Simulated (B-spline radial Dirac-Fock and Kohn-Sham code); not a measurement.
**Auger decay of the L2 hole in Rn**

System: neutral radon, configuration [Xe] 4f14 5d10 6s2 6p6.

The run's input, task.json:

```json
{"items": [{
  "Z": 86,
  "q": 0,
  "cfg": [[1, 0, 2], [2, 0, 2], [2, 1, 6], [3, 0, 2], [3, 1, 6], [3, 2, 10], [4, 0, 2], [4, 1, 6], [4, 2, 10], [4, 3, 14], [5, 0, 2], [5, 1, 6], [5, 2, 10], [6, 0, 2], [6, 1, 6]],
  "A": 222,
  "rrms": 5.6915,
  "do": ["binding", "quiet", "decay"],
  "holes": ["K", "L1", "L2", "L3", "M1", "M2", "M3", "M4", "M5", "N1", "N2", "N3", "N4", "N5", "N6", "N7"]
}]}
```

Command: `python xray_run.py task.json out`

Level of theory: independent-particle radiative and Coulomb Auger rates from relativistic LDA hole-state orbitals, with Dirac-Fock energies; a radial finite-basis atomic code. Kinetic energies are configuration averages from the vacuum level; the two-hole energies are estimated from single-hole states.

| transition | kinetic energy (eV) | width (meV) | share (%) |
| --- | --- | --- | --- |
| L2-L3N2 | 1709.2 | 229 | 6.0 |
| L2-L3N3 | 1872.0 | 56.0 | 1.5 |
| L2-L3N4 | 2103.3 | 273 | 7.1 |
| L2-L3N5 | 2134.9 | 70.9 | 1.8 |
| L2-L3O2 | 2528.3 | 45.5 | 1.2 |
| L2-L3O4 | 2645.5 | 42.5 | 1.1 |
| L2-M1M2 | 8613.1 | 124 | 3.2 |
| L2-M2M2 | 8918.8 | 121 | 3.2 |
| L2-M2M3 | 9552.8 | 323 | 8.4 |
| L2-M2M4 | 10075.6 | 153 | 4.0 |
| L2-M2M5 | 10194.4 | 235 | 6.1 |
| L2-M3M4 | 10692.6 | 190 | 4.9 |
| L2-M4M4 | 11205.3 | 143 | 3.7 |
| L2-M4M5 | 11332.9 | 589 | 15.3 |
| L2-M2N2 | 12170.8 | 50.6 | 1.3 |
| L2-M2N3 | 12328.9 | 78.3 | 2.0 |
| L2-M2N4 | 12561.3 | 35.2 | 0.9 |
| L2-M2N5 | 12591.1 | 53.9 | 1.4 |
| L2-M3N2 | 12789.5 | 53.5 | 1.4 |
| L2-M3N4 | 13182.3 | 36.3 | 0.9 |
| L2-M4N3 | 13471.7 | 43.0 | 1.1 |
| L2-M4N4 | 13705.2 | 54.7 | 1.4 |
| L2-M4N5 | 13733.7 | 123 | 3.2 |
| L2-M5N4 | 13831.6 | 91.0 | 2.4 |

The listed channels hold 84 % of the non-radiative rate. Summed by principal shells, of 3.84 eV in all: LMM 51.1 %, LMN 21.1 %, LLN 17.8 %, LMO 3.6 %, LLO 3.0 %, LNN 2.1 %.

Values without a named source are computed, but for edge energies of neutral atoms, which are taken from tables.
